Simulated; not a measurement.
The numbers below are computed, except where a source is named.
All-electron atom: neutral meitnerium in [Rn] 5f14 6d6 7s2 7p1 (a chosen configuration; the ground configuration is not known). Code: a radial shooting solver on a logarithmic mesh with Libxc functionals. Model: scalar-relativistic Kohn-Sham, r2SCAN, spin-polarised, spherical densities, finite nucleus; open shells are filled with parallel spins first (spin-orbit coupling, left out, can overturn this in heavy ions); meta-GGA in the generalised Kohn-Sham scheme; Fermi nuclear charge, rms radius 6.02 fm (estimated from 0.836 A^(1/3) + 0.57 fm).

Unscreened Slater integrals over Kohn-Sham orbitals (hartree). They are taken over the spin-up orbitals.

\begin{tabular}{lr}
integral & value \\ \hline
F0(7p,7p) & 0.22143 \\
F2(7p,7p) & 0.11643 \\
F0(7p,6d) & 0.27599 \\
F2(7p,6d) & 0.091008 \\
G1(7p,6d) & 0.048299 \\
G3(7p,6d) & 0.036208 \\
F0(7p,7s) & 0.26263 \\
G1(7p,7s) & 0.12315 \\
F0(6d,6d) & 0.48191 \\
F2(6d,6d) & 0.25352 \\
F4(6d,6d) & 0.16855 \\
F0(6d,7s) & 0.39653 \\
G2(6d,7s) & 0.14167 \\
F0(7s,7s) & 0.35285 \\
\end{tabular}

Derived for the open shells (J is the average intra-shell exchange parameter used in DFT+U). 6d: Racah B = F2/49 - 5 F4/441 = 0.003263 hartree, C = 35 F4/441 = 0.01338 hartree, C/B = 4.10, F4/F2 = 0.665, J = (F2 + F4)/14 = 0.03015 hartree. 7p: J = F2/5 = 0.02329 hartree.

Run time: the calculation behind this took 0.6 s of wall time on one thread (processor not recorded).
